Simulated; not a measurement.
Reactions of `C[SiH]1CO1`.

Calculated with an electronic-structure code (gas phase, PBE0-D4/def2-TZVP geometries, no zero-point term in ΔE). CBS: MP2 limit from def2 TZ/QZ plus the TZ coupled-cluster correction, frozen cores. This one scheme is used for every species. DFT in def2-TZVPP. For As, Ga, Ge, Se outer-core shells are correlated without core-valence functions, which leaves a few kJ/mol of doubt a bond. Scalar relativity is left out up to krypton. Each species was taken in one conformer, which may not be the lowest.

```
                                                         reaction  r2SCAN-D4 (eV)  CCSD/CBS(def2) (eV)  CCSD(T)/CBS(def2) (eV)
                                     `C[SiH]1CO1` → `[SiH3]C1CO1`            1.54                 1.52                    1.52
          `C[SiH]1CO1` + `BC(F)OC#C` → `B[SiH]1CO1` + `C#COC(C)F`            0.15                 0.27                    0.24
`C[SiH]1CO1` + `[GaH2][AsH2]` → `[AsH2][SiH]1CO1` + `[CH3][GaH2]`            0.53                 0.52                    0.50
         `C[SiH]1CO1` + `OC(S)=[Se]` → `C[Si]1(S)CO1` + `OC=[Se]`           -0.67                -0.77                   -0.75
                `C[SiH]1CO1` + `BB(C)O` → `CB(O)[SiH]1CO1` + `BC`           -0.14                -0.06                   -0.09
                                         `C[SiH]1CO1` → `CC[Si]O`           -0.22                -0.46                   -0.43
                    `C[SiH]1CO1` + GeH₄ → `[GeH3][SiH]1CO1` + CH₄           -0.18                -0.14                   -0.16
                          `C[SiH]1CO1` + H–F → `F[SiH]1CO1` + CH₄           -1.50                -1.46                   -1.43
```

Largest T1 diagnostic: 0.018, for `B[SiH]1CO1`.

Wall-clock times of runs on species here (2 to 13 atoms): PBE0-D4/def2-TZVPP single point (20 runs), 0.15 to 4.4 s each; r2SCAN-D4/def2-TZVPP single point (20 runs), 0.5 to 7 s each; PBE0-D4/def2-TZVP relaxation (20 runs), 0.76 to 85 s each; CCSD(T)/def2-TZVPP single point (20 runs), 0.25 s to 19 min each; PBE0-D4/def2-TZVP vibrational analysis (15 runs), 1.2 s to 4.4 min each. They ran on 2 to 4 threads of various AMD EPYC, Arm Neoverse and Intel Xeon processors (where recorded). Some hosts were shared, and the program was a development build.
